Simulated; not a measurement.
Values are calculated unless marked as measured or tabulated.
Task: Code: a radial shooting solver on a logarithmic mesh with Libxc functionals. Model: scalar-relativistic Kohn-Sham, LB94 model potential, spin-polarised, spherical densities, finite nucleus; open shells are filled with parallel spins first (spin-orbit coupling, left out, can overturn this in heavy ions); Fermi nuclear charge, rms radius of each element as measured or else 0.836 A^(1/3) + 0.57 fm. Response by self-consistent Sternheimer equations with the Hartree and adiabatic LDA kernel, the relativistic mass of each level held fixed and spin-orbit coupling left out. For heavy and open-shell atoms this level of theory can miss by tens of per cent. Rank In, Ne, Ti2+, Sn2+, Ge, Ac (NIST ground configurations) by static dipole polarisability, largest first.

Result: Ac 145.1, In 50.82, Ge 38.02, Sn2+ 12.87, Ti2+ 4.442, Ne 2.594 bohr^3.

Cost: 6 timed runs behind this needed 0.32 to 2.5 s of wall time each (median 1.1 s), on one thread (processor not recorded).
